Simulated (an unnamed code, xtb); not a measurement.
Breaking the O3–H4 bond in GeH2O (SMILES [OH][GeH]) (multiplicity 1 held, fragments rigid). Energies count from the point at 0.963 Å.
Geometry at that point (charge 0, multiplicity 1):
```json
[
 {"atom": "Ge", "x (Å)": "-0.2353", "y (Å)": "-0.2010", "z (Å)": "0.2473"},
 {"atom": "H", "x (Å)": "-1.4109", "y (Å)": "-0.0317", "z (Å)": "-0.8587"},
 {"atom": "O", "x (Å)": "1.0252", "y (Å)": "0.6808", "z (Å)": "-0.6889"},
 {"atom": "H", "x (Å)": "0.7380", "y (Å)": "1.0157", "z (Å)": "-1.5451"}
]
```

```tsv
level	energy at R = 3.082 Å (eV)	cost
GFN2-xTB	5.128	-
R-HF/cc-pVDZ	8.958	-
U-HF/cc-pVDZ	3.458	-
R-MP2/cc-pVDZ	5.448	-
R-SCS-MP2/cc-pVDZ	5.144	-
U-CCSD/cc-pVDZ	4.414	-
R-CCSD(T)/cc-pVDZ	3.968	-
U-CCSD(T)/cc-pVDZ	4.368	-
R-CCSDT(Q)/cc-pVDZ	4.197	-
CASSCF(4,3)/cc-pVDZ	4.157	-
SC-NEVPT2 on CASSCF(4,3)/cc-pVDZ	4.868	×1
FIC-NEVPT4(SD) on CASSCF(4,3)/cc-pVDZ	4.663	×1
FIC-MRCISD on CASSCF(4,3)/cc-pVDZ	4.564	-
FIC-MRCISD+Q on CASSCF(4,3)/cc-pVDZ	4.496	×1
```

The rows run from 3.458 (U-HF/cc-pVDZ) to 8.958 eV (R-HF/cc-pVDZ). In cc-pVDZ the value moves R-HF 8.958, R-MP2 5.448, R-CCSD(T) 3.968, a shift of -4.990 from R-HF to R-CCSD(T). At this distance coupled cluster on a closed-shell reference breaks down (largest doubles amplitude 0.67) and the perturbative triples overshoot, so the R-CCSD(T) value, below both U-CCSD(T) (4.368) and FIC-MRCISD+Q (4.496), reflects a failure of the method and is not the bond's true energy.

R- and RO- levels are restricted; in cc, def2 and unpolarised 6-31G sets they are followed outwards from rest. U- levels take the lowest unrestricted solution at each point, which mixes spins at long bonds. Active spaces are followed from a long bond inwards. Curves can end on different states.

Correlated levels freeze the cores. Filled d and f shells under p-block atoms count as core.

Doubts at one or more of the structures used: a restricted determinant that unrestricted orbitals would lower (R-HF/cc-pVDZ, R-MP2/cc-pVDZ, R-SCS-MP2/cc-pVDZ, R-CCSD(T)/cc-pVDZ, R-CCSDT(Q)/cc-pVDZ); a spin-contaminated determinant (U-HF/cc-pVDZ, U-CCSD/cc-pVDZ, U-CCSD(T)/cc-pVDZ); T1 above 0.05 (U-CCSD/cc-pVDZ, R-CCSD(T)/cc-pVDZ, U-CCSD(T)/cc-pVDZ, R-CCSDT(Q)/cc-pVDZ); other coupled-cluster roots lie near (R-CCSD(T)/cc-pVDZ, R-CCSDT(Q)/cc-pVDZ); active orbitals that take no part (CASSCF(4,3)/cc-pVDZ, SC-NEVPT2 on CASSCF(4,3)/cc-pVDZ, FIC-NEVPT4(SD) on CASSCF(4,3)/cc-pVDZ, FIC-MRCISD on CASSCF(4,3)/cc-pVDZ, FIC-MRCISD+Q on CASSCF(4,3)/cc-pVDZ).

The values were computed with the unnamed code; xtb for the GFN methods. Each number belongs to the level named beside it. The GFN methods have no spin term and hold the electronic entropy of 300 K.

Costs are rough ratios of core time to FIC-NEVPT4(SD) on CASSCF(4,3)/cc-pVDZ (about 2.1 s over the structures, on one shared machine); a dash marks a level with no comparable run of its own.
